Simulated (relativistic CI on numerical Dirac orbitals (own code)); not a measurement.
## One change at a time: Db101+

Base calculation: Dirac-Coulomb-Breit CI, separate exchange-only KLI orbitals for each configuration, model QED (radiative potential, 1s self-energy scaled to tabulated hydrogen-like ionisation energies), unscaled Slater integrals.

CI space (outside the closed core 1s2): 2s2, 2s 2p, 2p2, 2p 3s, 2p 3p, 2s 3s, 2s 3p, 2s 3d, 2s 4s, 2s 4p, 2s 4d, 2s 4f, 2s 5s, 2s 5p, 3s2, 2s 5d, 2s 5f, 2s 5g, 3s 3p, 3p2. Levels of other configurations are missing.

Variants: (1) valence Slater integrals scaled by 0.9; (2) Breit term removed. Shifts of the energy above 2s2 1S_0, in eV, for the lowest level and the first level of each name with at least 55 % of one term (blank where a level changes its place among those of its configuration and J or its character, or is not in the variant):

| Level | Base | Δ(1) | Δ(2) |
| --- | --- | --- | --- |
| 2s2 1S_0 | 0.0 | 0.0 | 0.0 |
| 2s 2p 3P°_0 | 316.7 | +2.2 | -68.6 |
| 2s 2p 3P°_1 | 357.6 | -4.0 | -46.8 |
| 2p2 3P_0 | 873.0 | -6.3 | -143.4 |
| 2s 2p 3P°_2 | 8411.4 | +2.9 | +34.6 |
| 2s 2p 1P°_1 | 8563.0 | -11.0 | +20.9 |
| 2p2 3P_1 | 8881.5 | +0.3 | -46.0 |
| 2p2 1D_2 | 8893.3 | -3.3 | -21.0 |
| 2p2 3P_2 | 17018.0 | -1.2 | +47.9 |
| 2p2 1S_0 | 17130.8 | -9.7 | +18.8 |
| 2s 3s 3S_1 | 26309.7 | -0.6 | +55.5 |
| 2s 3s 1S_0 | 26379.8 | -6.6 | +48.4 |
| 2s 3p 3P°_1 | 26444.3 | -2.0 | +40.2 |
| 2s 3p 3P°_0 | 26451.6 | -1.8 | +29.7 |
| 2p 3s 3P°_0 | 26686.3 | -1.8 | -13.3 |
| 2p 3s 3P°_1 | 26689.3 | -2.9 | -6.3 |
| 2p 3p 3D_1 | 26754.6 | +1.6 | -20.3 |
| 2p 3p 3P_0 | 26870.3 | -8.8 | -34.8 |
| 2s 3p 3P°_2 | 28855.2 | -2.0 | +58.5 |
| 2s 3p 1P°_1 | 28867.9 | -3.2 | +57.3 |
| 2s 3d 3D_1 | 28901.6 | -1.6 | +62.2 |
| 2s 3d 3D_2 | 28904.0 | -2.7 | +71.3 |

At this charge energies of transitions that change n are usually good to better than 1 %, and those within a shell (Δn = 0) to a few per cent.

Ionisation energy from the two ground configurations alone: base 45426 eV; Breit term removed 45497 eV. The NIST ASD value (theoretical) is 45400 eV.

LS names give the leading component of a level, which can be under half, so a name can repeat, a term be missing and a line seem to break the LS rules.

Timing: 3 timed runs behind this took 0.22 to 0.94 s of wall time each, on one thread (processor not recorded).
